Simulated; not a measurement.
Nudged elastic band run: H₃C₁₈N

input.yaml

```yaml
crystal:
  lattice:
    - [7.398, 0.0, 0.0]
    - [-3.699, 6.406856, 0.0]
    - [0.0, 0.0, 11.0]
  atoms:
    - { symbol: C, position: [-0.00150934, -0.00337944, 0.06379962] }
    - { symbol: C, position: [0.21867421, 0.10678844, 0.06331124] }
    - { symbol: C, position: [-0.00233857, 0.3276907, 0.06438695] }
    - { symbol: C, position: [0.21947559, 0.43853074, 0.06413739] }
    - { symbol: C, position: [-0.00386256, 0.66178199, 0.06430264] }
    - { symbol: C, position: [0.22088667, 0.77416169, 0.06423616] }
    - { symbol: C, position: [0.33099136, -0.00563571, 0.06380793] }
    - { symbol: C, position: [0.55279024, 0.10529333, 0.06421469] }
    - { symbol: C, position: [0.32955332, 0.32852138, 0.06369614] }
    - { symbol: C, position: [0.55419904, 0.44081648, 0.0640922] }
    - { symbol: C, position: [0.33179145, 0.66323752, 0.06437921] }
    - { symbol: C, position: [0.5519219, 0.77332154, 0.06436723] }
    - { symbol: C, position: [0.66281114, -0.00484625, 0.06441405] }
    - { symbol: C, position: [0.88756265, 0.10753878, 0.06431112] }
    - { symbol: C, position: [0.66509542, 0.32997782, 0.06427136] }
    - { symbol: C, position: [0.88522863, 0.43999273, 0.06445085] }
    - { symbol: C, position: [0.6642539, 0.66091815, 0.0642827] }
    - { symbol: C, position: [0.88605651, 0.77182962, 0.06416361] }
    - { symbol: "N", position: [0.2337929, 0.10460316, 0.36552182] }
    - { symbol: H, position: [0.10236296, 0.07604077, 0.3191356] }
    - { symbol: H, position: [0.27576704, 0.00246499, 0.33115953] }
    - { symbol: H, position: [0.18800035, 0.05911917, 0.45319436] }
basis:
  ecutwfc: 420.0
kpoints:
  mp_grid: { grid: [2, 2, 1] }
hamiltonian:
  xc: pbe
  dispersion: d3bj
scf:
  occupations: { method: gaussian, width: 0.02 }
  lower_state_search: "off"
neb:
  images: 5
  f_tol: 0.05
  initial_path: idpp
  max_iterations: 32
  spring: 1.0
  final_atoms:
    - { symbol: C, position: [-0.00092192, -0.00412135, 0.08483507] }
    - { symbol: C, position: [0.22372366, 0.1068852, 0.12217277] }
    - { symbol: C, position: [0.00192572, 0.32990728, 0.08076172] }
    - { symbol: C, position: [0.22445513, 0.43988101, 0.07877254] }
    - { symbol: C, position: [0.00104473, 0.66412799, 0.08005233] }
    - { symbol: C, position: [0.22602391, 0.77669846, 0.07458791] }
    - { symbol: C, position: [0.33645335, -0.00522413, 0.08246729] }
    - { symbol: C, position: [0.55461488, 0.10551532, 0.07451189] }
    - { symbol: C, position: [0.33534935, 0.33192101, 0.08536921] }
    - { symbol: C, position: [0.55450005, 0.43622486, 0.08268844] }
    - { symbol: C, position: [0.33562507, 0.66582385, 0.07236295] }
    - { symbol: C, position: [0.55443548, 0.77734106, 0.07702527] }
    - { symbol: C, position: [0.66569773, -0.00404568, 0.07222341] }
    - { symbol: C, position: [0.89183939, 0.10715594, 0.07871912] }
    - { symbol: C, position: [0.66747123, 0.33080372, 0.07995219] }
    - { symbol: C, position: [0.88985871, 0.44200413, 0.08071297] }
    - { symbol: C, position: [0.66796049, 0.66394966, 0.10502988] }
    - { symbol: C, position: [0.89560858, 0.77719186, 0.08274013] }
    - { symbol: "N", position: [0.21704701, 0.09301591, 0.25984606] }
    - { symbol: H, position: [-0.33239931, -0.33360537, 0.20753749] }
    - { symbol: H, position: [0.36727792, 0.16314985, 0.29166664] }
    - { symbol: H, position: [0.15349797, 0.17889893, 0.29232832] }
  order_check: true
```

Command:

```bash
$ dft run input.yaml --threads 1 --pin off --max-ram 3072MiB --backend cpu --events-out ev --progress --plain --runs-dir out
```

Output, in part (warnings, iteration lines):

```
NEB end point (image 0): max|allowed force component| = 1.398e-2 eV/Å (the criterion of neb.relax_end_points is 1.000e-2)
NEB end point (image 6): max|allowed force component| = 2.157e-2 eV/Å (the criterion of neb.relax_end_points is 1.000e-2)
NEB iter   1: max|band force component| = 4.313e0 eV/Å  barrier→ = 6.3251 eV  barrier← = 3.0235 eV  Δτ_max = 0.2000 Å  (83 SCF iters)
NEB iter   2: max|band force component| = 3.390e0 eV/Å  barrier→ = 5.6776 eV  barrier← = 2.3761 eV  Δτ_max = 0.2000 Å  (59 SCF iters)
NEB iter   3: max|band force component| = 3.535e0 eV/Å  barrier→ = 5.3865 eV  barrier← = 2.0850 eV  Δτ_max = 0.2000 Å  (60 SCF iters)
NEB iter   4: max|band force component| = 2.148e0 eV/Å  barrier→ = 5.0556 eV  barrier← = 1.7541 eV  Δτ_max = 0.2000 Å  (60 SCF iters)
NEB iter   5: max|band force component| = 1.351e1 eV/Å  barrier→ = 4.5813 eV  barrier← = 1.2798 eV  Δτ_max = 0.1016 Å  (56 SCF iters)
NEB iter   6: max|band force component| = 1.297e0 eV/Å  barrier→ = 4.3068 eV  barrier← = 1.0053 eV  Δτ_max = 0.2000 Å  (51 SCF iters)
NEB iter   7: max|band force component| = 2.200e0 eV/Å  barrier→ = 4.2244 eV  barrier← = 0.9228 eV  Δτ_max = 0.0996 Å  (51 SCF iters)
NEB iter   8: max|band force component| = 5.505e-1 eV/Å  barrier→ = 4.0596 eV  barrier← = 0.7581 eV  Δτ_max = 0.1859 Å  (48 SCF iters)
[... lines left out ...]
NEB iter  32: max|band force component| = 9.248e-1 eV/Å  barrier→ = 3.9918 eV  barrier← = 0.6903 eV  CI = image 5  Δτ_max = 0.2000 Å  (46 SCF iters)
Error: NEB band did not converge after 32 iterations, 1 of which met `neb.f_tol` and sent the band, or an image, back on the path (`neb.climbing`): max|band force component| = 9.25e-1 eV/Å (threshold 5.0e-2); raise `neb.max_iterations` in a new run, which can start from the last band evaluated …
```

It did not converge within its limit. The band force fell under the threshold earlier too, but the program's further tests of the path sent the band on. The band didn't meet its force threshold, so its energies are provisional: the largest band force was still 0.92 eV/Å, and over the last iterations the top moved between 3.95 and 4.21 eV. Neighbouring images lie up to 1.8 Å apart, so the band is torn or far too coarse. Limits of this set-up: coarse k mesh, slab without dipole correction.

Final band (atoms are numbered from 1 in the order of the input):

| image | path coordinate (Å) | energy (eV) | N19–H20 (Å) | C2–N19 (Å) | C17–H20 (Å) |
| --- | --- | --- | --- | --- | --- |
| 0 | 0.00 | 0.00 | 1.02 | 3.33 | 4.22 |
| 1 | 1.84 | 0.01 | 1.02 | 3.50 | 3.50 |
| 2 | 3.69 | 0.00 | 1.02 | 3.41 | 3.66 |
| 3 | 5.52 | 0.04 | 1.02 | 3.33 | 3.43 |
| 4 | 7.36 | 3.84 | 1.73 | 1.84 | 2.30 |
| 5 | 8.45 | 3.99 | 2.88 | 1.52 | 1.37 |
| 6 | 9.46 | 3.30 | 3.74 | 1.52 | 1.13 |

Run time: 36 min on 1 thread of Intel(R) Xeon(R) Platinum 8488C (Sapphire Rapids), on a shared host, peak memory 1 GiB.
